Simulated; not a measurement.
Consider the hydrogenolysis of a Zn–O bond: `C[BH][Zn][OH]` + H₂ → `C[BH][ZnH]` + H₂O.

Calculated with an electronic-structure code (gas phase, PBE0-D4/def2-TZVP geometries, no zero-point term in ΔE). CBS: MP2 limit from def2 TZ/QZ plus the TZ coupled-cluster correction, frozen cores. This one scheme is used for every species. DFT in def2-TZVPP. HSE06 is defined as in plane-wave codes. Scalar relativity is left out up to krypton. One conformer a species, not always the lowest.

Task: Is it downhill or uphill in electronic energy at CCSD(T)/CBS, and by how much? (Estimate.)

Result: the program gave: Uphill: ΔE = +11.0 kcal/mol.

Task: What do these levels give: revPBE-D4, r2SCAN-D4, PBE0-D4, BHLYP-D4, PBE-QIDH, r2SCAN, HSE06, MP2/def2-SVP, MP2/def2-TZVPP, CCSD/def2-TZVPP, HF/def2-QZVPP, CCSD/CBS(def2)? (Best estimate.)

Result: The calculation gave: revPBE-D4 11.0, r2SCAN-D4 12.2, PBE0-D4 8.6, BHLYP-D4 8.6, PBE-QIDH 9.2, r2SCAN 12.1, HSE06 8.4, MP2/def2-SVP 9.3, MP2/def2-TZVPP 12.2, CCSD/def2-TZVPP 8.7, HF/def2-QZVPP 5.8, CCSD/CBS(def2) 10.0 kcal/mol.

Task: What do rigid-rotor, harmonic-oscillator terms from PBE0-D4/def2-TZVP frequencies (298.15 K, 1 bar) make of the CCSD(T)/CBS value? (Estimate.)

Result: the program gave: ΔZPE = +2.8 kcal/mol, ΔH = +13.1 kcal/mol, ΔS = 18 J/(mol·K), ΔG = +11.8 kcal/mol.

Largest T1 diagnostic among the species: 0.016.

From PBE to PBE0 (25 % exact exchange), in def2-TZVPP and without D4, ΔE moves by −2.4 kcal/mol. Leaving LDA and LC-ωPBE aside and taking each functional with its dispersion term where it has one, the values, not all of them listed here, spread over 4.0 kcal/mol, from BHLYP-D4 to BLYP-D4.

Wall-clock times of runs on species here (2 to 9 atoms): CCSD(T)/def2-SVP single point (2 runs), 0.1 to 0.15 s each on 2 threads; CCSD(T)/def2-QZVPP single point (2 runs), 0.15 to 1.4 s each on 2 threads; BHLYP-D4/def2-TZVPP single point (4 runs), 0.1 to 3.3 s each on 2 to 4 threads; PBE0-D4/def2-TZVP vibrational analysis (4 runs), 0.15 s to 1.7 min each on 2 to 4 threads. They ran on Arm Neoverse V1 or Intel Xeon Platinum 8488C (where recorded). Some hosts were shared, and the program was a development build.
